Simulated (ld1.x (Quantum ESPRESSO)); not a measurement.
**LDA (PZ) RRKJ dataset for La (Z = 57), scalar-relativistic all-electron reference.**

ld1.x (Quantum ESPRESSO) 7.5 was run on this input:

```
&input
   title='La', zed=57., rel=1, dft='PZ', iswitch=3,
   config='[Xe] 4f0 5d1 6s2 6p0',
   nld=4, rlderiv=3.30, eminld=-5.0, emaxld=5.0, deld=0.02
 /
 &inputp
   pseudotype=2, tm=.false., lloc=2,
   nlcc=.false.,
   file_pseudopw='La.UPF', file_wfcaegen='ae.wfc', file_wfcncgen='nc.wfc', file_beta='beta', file_chi='chi'
 /
4
5S  1  0   2.00   0.00  2.50  2.50  0.0
5P  2  1   6.00   0.00  1.65  1.65  0.0
4F  4  3   0.00   0.00  1.10  1.10  0.0
5D  3  2   1.00   0.00  3.05  3.05  0.0
 &test
   configts(1)='4f0 5s2 5p6 5d1 6s2 6p0'
 /
```

Command:

```bash
ld1.x < La.in > La.out
```

Resulting log (shortened: banner, matrices, multipoles, cross overlaps and the repeated all-electron block are left out):

```
[... start of the log left out ...]

     s(1S/1S) =  1.000000  <r> =   0.0251  <r2> =    0.0009  r(max) =   0.0161
     s(2S/2S) =  1.000000  <r> =   0.1075  <r2> =    0.0136  r(max) =   0.0914
     s(2P/2P) =  1.000000  <r> =   0.0943  <r2> =    0.0108  r(max) =   0.0729
     s(3S/3S) =  1.000000  <r> =   0.2856  <r2> =    0.0932  r(max) =   0.2610
     s(3P/3P) =  1.000000  <r> =   0.2835  <r2> =    0.0932  r(max) =   0.2546
     s(4S/4S) =  1.000000  <r> =   0.6546  <r2> =    0.4835  r(max) =   0.6108
     s(4P/4P) =  1.000000  <r> =   0.6936  <r2> =    0.5470  r(max) =   0.6341
     s(3D/3D) =  1.000000  <r> =   0.2601  <r2> =    0.0798  r(max) =   0.2111
     s(5S/5S) =  1.000000  <r> =   1.5538  <r2> =    2.7137  r(max) =   1.4112
     s(5P/5P) =  1.000000  <r> =   1.8041  <r2> =    3.6919  r(max) =   1.5792
     s(4D/4D) =  1.000000  <r> =   0.7681  <r2> =    0.6844  r(max) =   0.6750
     s(4F/4F) =  1.000000  <r> =   1.1766  <r2> =    1.8599  r(max) =   0.7460
     s(5D/5D) =  1.000000  <r> =   2.9968  <r2> =   10.8087  r(max) =   2.2411
     s(6S/6S) =  1.000000  <r> =   4.3731  <r2> =   21.6371  r(max) =   3.7414
     s(6P/6P) =  1.000000  <r> =   5.8884  <r2> =   39.5939  r(max) =   4.9256

     ------------------------ End of All-electron run ------------------------

     --------------------- Generating NC pseudopotential ---------------------

      Generating local pot.: lloc=2, matching radius rcloc =   3.0500

      Wfc   5S  rcut= 2.477  Estimated cut-off energy=       22.05 Ry
      This function has    0 nodes for 0 < r <    2.477

      Wfc   5P  rcut= 1.660  Estimated cut-off energy=       63.37 Ry
     l=   1 Node at 0.43039527
      This function has    1 nodes for 0 < r <    1.660

 %%%%%%%%%%%%%%%%%%%%%%%%%%%%%%%%%%%%%%%%%%%%%%%%%%%%%%%%%%%%%%%%%%%%%%%%%%%%%%
     Error in routine compute_phi (1):
     phi has nodes before r_c
 %%%%%%%%%%%%%%%%%%%%%%%%%%%%%%%%%%%%%%%%%%%%%%%%%%%%%%%%%%%%%%%%%%%%%%%%%%%%%%

     stopping ...
```

The run stopped because the RRKJ expansion in Bessel functions gave a pseudo-wave with a node inside its radius.

The run took about 0.16 s on one core of a shared server CPU.
